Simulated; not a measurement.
Correlation energies from several functionals, in hartree. Species: Rn [Rn]; O4+ [He] 2s2. Calculated with a radial shooting solver on a logarithmic mesh with Libxc functionals: non-relativistic Kohn-Sham, PBE, spin-polarised, spherical densities, point nucleus. Every spin shell is full or empty, so the densities are truly spherical. Functionals are evaluated on that one density, not self-consistently.

functional       Rn        O4+
PW92        -8.9914   -0.30772
VWN5        -9.0269   -0.30914
PZ          -9.0018   -0.30716
Wigner      -4.6459   -0.20650
Chachiyo    -8.8947   -0.30179
PBE         -5.3235   -0.10089
PBEsol      -5.9524   -0.12483
LYP         -4.6683   -0.12386
P86         -5.9824   -0.12123
AM05        -8.4811   -0.27003
OP (B88)    -4.5787   -0.13401
SCAN        -5.3452   -0.10284
r2SCAN      -5.3655   -0.10319
B95         -6.6063   -0.13225
Tao-Mo      -5.2043  -0.079326

Time and hardware: of two timed runs behind this, the shorter needed 0.19 s of wall time and the longer 0.67 s, on one thread (processor not recorded).
